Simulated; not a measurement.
`CC(F)C(F)(F)CF` and `FCC(F)(F)F` differ in one atom or group.

PBE0-D4/def2-TZVP geometries, multiplicity 1. Each molecule was computed in one conformer, which needn't be the lowest.

```json
{"property": "LUMO energy (ωB97M-V/def2-TZVPP) / eV", "`CC(F)C(F)(F)CF`": "2.87"}
{"property": "LUMO energy (PBE/def2-TZVPP) / eV", "`CC(F)C(F)(F)CF`": "0.31"}
{"property": "HOMO–LUMO gap (B3LYP/def2-TZVPP) / eV", "`CC(F)C(F)(F)CF`": "10.17"}
{"property": "LUMO energy (B3LYP/def2-TZVPP) / eV", "`CC(F)C(F)(F)CF`": "1.01"}
{"property": "HOMO–LUMO gap (PBE0/def2-TZVPP) / eV", "`CC(F)C(F)(F)CF`": "10.71"}
{"property": "size of the dipole moment (B3LYP/def2-TZVPP) / D", "`CC(F)C(F)(F)CF`": "0.52"}
```

Question: Give the same properties after the change, and the shifts. (Estimate.)

Answer: The calculation gave: 
| property | `FCC(F)(F)F` | shift |
| --- | --- | --- |
| LUMO energy (ωB97M-V/def2-TZVPP) / eV | 2.85 | -0.02 |
| LUMO energy (PBE/def2-TZVPP) / eV | 0.18 | -0.13 |
| HOMO–LUMO gap (B3LYP/def2-TZVPP) / eV | 11.15 | 0.98 |
| LUMO energy (B3LYP/def2-TZVPP) / eV | 0.87 | -0.14 |
| HOMO–LUMO gap (PBE0/def2-TZVPP) / eV | 11.74 | 1.03 |
| size of the dipole moment (B3LYP/def2-TZVPP) / D | 1.98 | 1.46 |

With PBE0 the HOMO falls by 1.14 eV and the LUMO falls by 0.12 eV, so the gap widens by about 1.02 eV. PBE moves the HOMO by -0.98 eV and ωB97M-V by -1.20 eV. Dipoles are sizes alone; their direction can turn.

B3LYP here is the variant with VWN-RPA as its local correlation; programs differ in this.

Positive LUMOs are unbound, so they and the gaps depend on the basis.

Wall times of runs on species here (8 to 14 atoms): PBE0-D4/def2-TZVPP single point (2 runs), 1.9 to 12 s each on 2 to 4 threads, plus one NVIDIA H100 GPU for one of the runs; PBE0-D4/def2-TZVP vibrational analysis, 81 s on 4 threads. The processor was AMD EPYC 7R13 (where recorded). Some hosts and some GPUs were shared, and the program was a development build.
